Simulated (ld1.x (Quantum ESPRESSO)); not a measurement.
## LDA (PZ) PAW dataset for Ac, scalar-relativistic all-electron reference.

Input for ld1.x (Quantum ESPRESSO) 7.5:

```
&input
   title='Ac', zed=89., rel=1, dft='PZ', iswitch=3,
   config='[Rn] 5f-2 6d1 7s2 7p0',
   nld=4, rlderiv=3.85, eminld=-8.0, emaxld=5.0, deld=0.04
 /
 &inputp
   pseudotype=3, lpaw=.true., tm=.true., lloc=-1, rcloc=3.35,
   nlcc=.true., rcore=1.40,
   which_augfun='PSQ', rmatch_augfun_nc=.true.,
   file_pseudopw='Ac.UPF', file_wfcaegen='ae.wfc', file_wfcncgen='nc.wfc', file_beta='beta', file_chi='chi', file_wfcusgen='us.wfc'
 /
7
6S  1  0   2.00   0.00  2.35  3.20  0.0
7S  2  0   2.00   0.00  2.35  3.20  0.0
6P  2  1   6.00   0.00  2.95  3.25  0.0
7P  3  1   0.00   0.00  2.95  3.25  0.0
5D  3  2  10.00   0.00  1.30  1.60  0.0
6D  4  2   1.00   0.00  1.30  1.60  0.0
5F  4  3  -2.00   0.20  2.85  3.55  0.0
 &test
   configts(1)='5d10 6s2 6p6 6d1 7s2 7p0'
 /
```

Command:

```bash
ld1.x < Ac.in > Ac.out
```

Output (shortened: banner, matrices, multipoles, cross overlaps and the repeated all-electron block are left out):

```
Program LD1 v.7.5

     !!!!!!!!!!!!!!!!!!! WARNING !!!!!!!!!!!!!!!!!!!!!!!
     Message from routine ld1_readin:
     US requires at least two energies per channel 5F
     !!!!!!!!!!!!!!!!!!!!!!!!!!!!!!!!!!!!!!!!!!!!!!!!!!!
     --------------------------- All-electron run ----------------------------

     Ac
     scalar relativistic calculation

     atomic number is 89.00
     dft =PZ   lsd =0 sic =0 latt =0  beta=0.20 tr2=1.0E-14
     Exchange-correlation= PZ
                           (   1   1   0   0   0   0   0)
     mesh =1289 r(mesh) = 100.62127 a.u. xmin = -7.00 dx = 0.01250
     1 Ry =  13.60569312 eV, c = 137.03599908

     n l     nl                  e(Ry)          e(Ha)          e(eV)
     1 0     1S 1( 2.00)     -7867.5892     -3933.7946   -107044.0048
     2 0     2S 1( 2.00)     -1452.5068      -726.2534    -19762.3619
     2 1     2P 1( 6.00)     -1219.6429      -609.8214    -16594.0869
     3 0     3S 1( 2.00)      -362.1820      -181.0910     -4927.7370
     3 1     3P 1( 6.00)      -297.0093      -148.5046     -4041.0167
     4 0     4S 1( 2.00)       -89.9274       -44.9637     -1223.5252
     4 1     4P 1( 6.00)       -68.6173       -34.3086      -933.5854
     3 2     3D 1(10.00)      -237.6322      -118.8161     -3233.1507
     5 0     5S 1( 2.00)       -19.3205        -9.6602      -262.8685
     5 1     5P 1( 6.00)       -12.8697        -6.4348      -175.1008
     4 2     4D 1(10.00)       -46.2303       -23.1151      -628.9950
     6 0     6S 1( 2.00)        -3.0004        -1.5002       -40.8226
     5 2     5D 1(10.00)        -5.8927        -2.9463       -80.1742
     4 3     4F 1(14.00)       -22.1274       -11.0637      -301.0584
     6 1     6P 1( 6.00)        -1.4882        -0.7441       -20.2485
     6 2     6D 1( 1.00)        -0.1748        -0.0874        -2.3778
     7 0     7S 1( 2.00)        -0.3006        -0.1503        -4.0903
     7 1     7P 1( 0.00)        -0.0920        -0.0460        -1.2520

     final scf error:  5.9E-15 reached in  36 iterations

     Etot =  -51381.641982 Ry,  -25690.820991 Ha, -699082.852964 eV

     Ekin =   59686.520879 Ry,   29843.260440 Ha,  812076.486660 eV
     Encl = -129474.470707 Ry,  -64737.235353 Ha,-1761589.915701 eV
     Eh   =   19269.990523 Ry,    9634.995261 Ha,  262181.577533 eV
     Exc  =    -863.682677 Ry,    -431.841338 Ha,  -11751.001456 eV

     normalization and overlap integrals

     s(1S/1S) =  1.000000  <r> =   0.0143  <r2> =    0.0003  r(max) =   0.0086
     s(2S/2S) =  1.000000  <r> =   0.0602  <r2> =    0.0043  r(max) =   0.0510
     s(2P/2P) =  1.000000  <r> =   0.0556  <r2> =    0.0038  r(max) =   0.0428
     s(3S/3S) =  1.000000  <r> =   0.1553  <r2> =    0.0276  r(max) =   0.1439
     s(3P/3P) =  1.000000  <r> =   0.1588  <r2> =    0.0293  r(max) =   0.1457
     s(4S/4S) =  1.000000  <r> =   0.3378  <r2> =    0.1288  r(max) =   0.3203
     s(4P/4P) =  1.000000  <r> =   0.3628  <r2> =    0.1494  r(max) =   0.3409
     s(3D/3D) =  1.000000  <r> =   0.1443  <r2> =    0.0243  r(max) =   0.1193
     s(5S/5S) =  1.000000  <r> =   0.7135  <r2> =    0.5691  r(max) =   0.6696
     s(5P/5P) =  1.000000  <r> =   0.8046  <r2> =    0.7268  r(max) =   0.7493
     s(4D/4D) =  1.000000  <r> =   0.3775  <r2> =    0.1641  r(max) =   0.3452
     s(6S/6S) =  1.000000  <r> =   1.5965  <r2> =    2.8481  r(max) =   1.4533
     s(5D/5D) =  1.000000  <r> =   0.9611  <r2> =    1.0507  r(max) =   0.8597
     s(4F/4F) =  1.000000  <r> =   0.3788  <r2> =    0.1688  r(max) =   0.3009
     s(6P/6P) =  1.000000  <r> =   1.9754  <r2> =    4.3974  r(max) =   1.7531
     s(6D/6D) =  1.000000  <r> =   3.5370  <r2> =   14.9041  r(max) =   2.6482
     s(7S/7S) =  1.000000  <r> =   4.3023  <r2> =   20.8772  r(max) =   3.7112
     s(7P/7P) =  1.000000  <r> =   6.2057  <r2> =   43.8852  r(max) =   5.2011

     ------------------------ End of All-electron run ------------------------

     --------------------- Generating PAW atomic setup --------------------

      Generating local potential from pseudized AE potential:
      Matching radius rcloc =   3.3500

      Local pseudo, rcloc= 3.358 Estimated cut-off energy=     2.19 Ry

      Computing core charge for nlcc:

       r > 1.42 : true rho core
       r < 1.42 : rho core = a sin(br)/r    a=   1.99  b=   2.00

      Integrated core pseudo-charge :   1.64
      Wfc-us  6S rcutus= 3.194  Estimated cut-off energy=     5.79 Ry
      Wfc-us  7S rcutus= 3.194  Estimated cut-off energy=    11.76 Ry
      Wfc-us  6P rcutus= 3.275  Estimated cut-off energy=     8.10 Ry
      Wfc-us  7P rcutus= 3.275  Estimated cut-off energy=    15.07 Ry
      Wfc-us  5D rcutus= 1.586  Estimated cut-off energy=    49.12 Ry
      Wfc-us  6D rcutus= 1.586  Estimated cut-off energy=    86.16 Ry
      Wfc-us  5F rcutus= 3.530  Estimated cut-off energy=    20.57 Ry

     Required augmentation: PSQ   radius:    3.550000
      Problem with multipole  7  3:  7  3 l3=  6     -0.0000297

     Q pseudized with Bessel functions
     Expected ecutrho=     263.1453 due to l1=  2   l2=  3

     Estimated PAW energy =-1141.376597 Ryd

     ------------------- End of pseudopotential generation -------------------

     Computing logarithmic derivative in   3.82911
     Computing logarithmic derivative in   3.82911
     Computing the partial wave expansion
     R is outside the sphere for l=    0 j= 0.00
     R is outside the sphere for l=    0 j= 0.00
     R is outside the sphere for l=    1 j= 0.00
     R is outside the sphere for l=    1 j= 0.00
     R is outside the sphere for l=    2 j= 0.00
     R is outside the sphere for l=    2 j= 0.00
     R is outside the sphere for l=    3 j= 0.00

     ---------------------- Testing the pseudopotential ----------------------

     Ac
     scalar relativistic calculation

     atomic number is 89.00   valence charge is 21.00
     dft = SLA  PZ   NOGX NOGC   lsd =0 sic =0 latt =0  beta=0.20 tr2=1.0E-14
     mesh =1289 r(mesh) = 100.62127 xmin = -7.00 dx = 0.01250

     n l     nl             e AE (Ry)        e PS (Ry)    De AE-PS (Ry)
     3 2     5D   1(10.00)       -5.89270       -5.89263       -0.00007
     1 0     6S   1( 2.00)       -3.00040       -3.00037       -0.00004
     2 1     6P   1( 6.00)       -1.48823       -1.48821       -0.00002
     4 2     6D   1( 1.00)       -0.17477       -0.17476       -0.00001
     2 0     7S   1( 2.00)       -0.30063       -0.30063       -0.00000
     3 1     7P   1( 0.00)       -0.09202       -0.09202       -0.00000

     eps = 8.1E-15  iter =  8

     Etot =  -51381.641982 Ry,  -25690.820991 Ha, -699082.852964 eV
     Etotps = -1141.376597 Ry,    -570.688298 Ha,  -15529.219712 eV

     Ekin =     576.276390 Ry,     288.138195 Ha,    7840.639719 eV
     Encl =   -1104.748231 Ry,    -552.374116 Ha,  -15030.865409 eV
     Ehrt =     250.778095 Ry,     125.389047 Ha,    3412.009802 eV
     Ecxc =    -863.682851 Ry,    -431.841425 Ha,  -11751.003824 eV
     (Ecc =      -1.407898 Ry,      -0.703949 Ha,     -19.155426 eV)

     ---------------------- End of pseudopotential test ----------------------
```

The ghost test of this file was not conclusive. Its overlap operator is not positive definite in a basis up to 400 Ry (lowest eigenvalue s -0.13, p -0.06), so the file is unfit for use: the generalised eigenproblem breaks down once the basis is large enough, and its test numbers describe a broken file.

Generation and configuration tests took about 1.9 s on one core of a shared server CPU.

Transferability test of the new file with ld1.x, input:

```
&input
   title='Ac', zed=89., rel=1, dft='PZ', iswitch=2,
   config='[Rn] 5f-2 6d1 7s2 7p0'
 /
 &test
   file_pseudo='Ac.UPF', nconf=10,
   configts(1)='5d10 6s2 6p6 6d1 7s2 7p0',
   configts(2)='5d10 6s2 6p6 6d1 7s1 7p0',
   configts(3)='5d10 6s2 6p6 6d1 7s0 7p0',
   configts(4)='5d10 6s2 6p6 6d0 7s0 7p0',
   configts(5)='5d9 6s2 6p6 6d1 7s2 7p0',
   configts(6)='5d10 6s2 6p6 6d2 7s1 7p0',
   configts(7)='5d10 6s2 6p6 6d0 7s2 7p1',
   configts(8)='5d10 6s2 6p6 6d1 7s0 7p1',
   configts(9)='5d10 6s2 6p6 6d1 7s2 7p0', lsdts(9)=1,
   configts(10)='5d10 6s2 6p6 6d1 7s1 7p0', lsdts(10)=1
 /
```

```bash
ld1.x < Ac.test.in > Ac.test.out
```

Pseudopotential blocks of its output, shortened (energy terms left out):

```
     ---------------------- Testing the pseudopotential ----------------------

     n l     nl             e AE (Ry)        e PS (Ry)    De AE-PS (Ry)
     3 2     5D   1(10.00)       -5.89270       -5.89263       -0.00007
     1 0     6S   1( 2.00)       -3.00040       -3.00037       -0.00004
     2 1     6P   1( 6.00)       -1.48823       -1.48821       -0.00002
     4 2     6D   1( 1.00)       -0.17477       -0.17476       -0.00001
     2 0     7S   1( 2.00)       -0.30063       -0.30063       -0.00000
     3 1     7P   1( 0.00)       -0.09202       -0.09202       -0.00000

     eps = 9.0E-15  iter =  8

     Etot =  -51381.641982 Ry,  -25690.820991 Ha, -699082.852965 eV
     Etotps = -1141.376597 Ry,    -570.688298 Ha,  -15529.219712 eV

     ---------------------- End of pseudopotential test ----------------------
```

The test run then stopped with an error in new_paw_hamiltonian: “negative rho”.
